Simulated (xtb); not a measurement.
methane (CH4), singlet, geometry from GFN2-xTB; GFN2-xTB with ALPB(water) in xtb.

This input is right and runs as meant.

xtb was given this input:
```
$ xtb mol.xyz --gfn 2 --chrg 0 --uhf 0 --alpb water --json

# file mol.xyz
5

C      0.00000000     0.00000000     0.00000000
H      0.63659729     0.62709564     0.61038865
H     -0.62802620    -0.60691709     0.63899460
H      0.61285682    -0.64240181    -0.61871302
H     -0.62142791     0.62222325    -0.63067023
```

It converges to -4.17494 Eh.

Edit:
```diff
-$ xtb mol.xyz --gfn 2 --chrg 0 --uhf 0 --alpb water --json
+$ xtb mol.xyz --gfn 2 --chrg 0 --uhf 1 --alpb water --json
```

Q: Predict the outcome of the edited job.

A: --uhf was given the multiplicity, not the number of unpaired electrons. The program accepts it and gives the same energy as the correct input, -4.17494 Eh, so here the slip does no harm.

Edit:
```diff
-H      0.63659729     0.62709564     0.61038865
+H     0.63659729    0.62709564
```

Q: What happens when this is run?

A: The z coordinate of atom 2 was lost. The program stops before any SCF cycle: `-1- Error: Could not parse coordinates from xyz file`.

Edit:
```diff
-$ xtb mol.xyz --gfn 2 --chrg 0 --uhf 0 --alpb water --json
+$ xtb mol.xyz --gfn 2 --chrg 0 --uhf 0 --alpb water --iterations 3 --json
```

Q: Predict the outcome of the edited job.

A: --iterations 3 is too few SCF cycles. The run doesn't converge: `-1- scf: Self consistent charge iterator did not converge`.

Edit:
```diff
-$ xtb mol.xyz --gfn 2 --chrg 0 --uhf 0 --alpb water --json
+$ xtb mol.xyz --gfn 2 --alpb water --json
+# file .CHRG
+1
+
```

Q: Predict the outcome of the edited job.

A: A .CHRG file left from another job sets the charge, as no --chrg was typed. The run ends without an error, but with the wrong result: -3.68622 Eh against -4.17494 Eh for the correct input (306.7 kcal/mol). Signs: gap 18.17 eV in place of 17.36 eV; gradient norm 0.027 Eh/bohr in place of 0.000 Eh/bohr.
